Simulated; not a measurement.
# Strength of the O–Mg bond: C3H8MgO → C3H7O + MgH

Species: C3H8MgO `CC(C)[O][MgH]`, singlet; C3H7O `CC(C)[O]`, doublet; MgH, doublet. 

Shapes, held fixed at every level: PBE0-D4/def2-TZVP. Flexible molecules stand in one conformer, not always the lowest. Programs: an electronic-structure code. The zero-point and thermal change to 298 K, harmonic and unscaled (PBE0-D4/def2-TZVP), is -11.7 kJ/mol.

| level | kind | ΔH(298 K) (kJ/mol) | less CCSD(T)/def2-TZVPP | core time (sum over the molecules) |
| --- | --- | --- | --- | --- |
| MP2/def2-SVP | perturbation theory | +439.1 | +31.5 | – |
| SPW92/def2-TZVPP | LDA | +432.8 | +25.2 | 16 s |
| r2SCAN-D4/def2-TZVPP | meta-GGA | +382.8 | -24.8 | 62 s |
| B3LYP-D4/def2-TZVPP | global hybrid | +387.5 | -20.1 | 51 s |
| B2PLYP/def2-TZVPP | double hybrid | +402.1 | -5.5 | 61 s |
| CCSD/def2-TZVPP | coupled cluster or CI | +398.9 | -8.7 | – |
| CCSD(T)/def2-TZVPP | coupled cluster or CI | +407.6 | 0.0 | 53 min |

The highest level, CCSD(T)/def2-TZVPP, gives ΔH(298 K) = +407.6 kJ/mol; the levels span +382.8 to +439.1. The column of differences is taken from that level and isn't an error. No measured value is set beside it here. Open shells run unrestricted. Outer-core shells of Mg are correlated in most correlated rows, in sets that cover them unevenly. Core time is wall time times threads, on shared x86 and Arm servers, and rough.

Timing: 21 timed runs behind this (inputs of 2 to 13 atoms) took 0.45 s to 9.3 min of wall time each (median 4.6 s), on 2 to 4 threads of AMD EPYC 7R13 or Arm Neoverse V2 (where recorded). Among them: B3LYP-D4/def2-TZVPP single point (3 runs), 0.62 to 8.5 s each; CCSD(T)/def2-TZVPP single point (3 runs), 1.4 s to 9.3 min each. The times give a sense of scale, and aren't a controlled comparison. Some hosts were shared, and the program was a development build.
